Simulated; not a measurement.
Series: paddlewheels M2(formate)4. All species are isolated molecules in the gas phase. Each species was relaxed from one start; no search for lower structures was made at this level. Multiplicities of some members were assumed. In the def2 sets, heavy atoms carry core potentials.

Computed with B3LYP-D3(BJ)/def2-TZVP // r2SCAN-D4/def2-SVP. B3LYP has the VWN-RPA correlation part, as in Gaussian.

```csv
species,LUMO (eV),dipole moment (D),HOMO–LUMO gap (eV)
"MoMo, multiplicity 1",-1.91,0.00,3.50
"WW, multiplicity 1 (W2(HCO2)4)",-1.12,0.00,3.73
"MoW, multiplicity 1",-1.51,0.31,3.60
"RhRh, multiplicity 1 (Rh2(HCO2)4)",-3.53,0.00,3.03
"CuCu, multiplicity 3 (Cu2(HCO2)4)",–,0.00,–
"ZnZn, multiplicity 1",-0.63,0.00,7.44
```
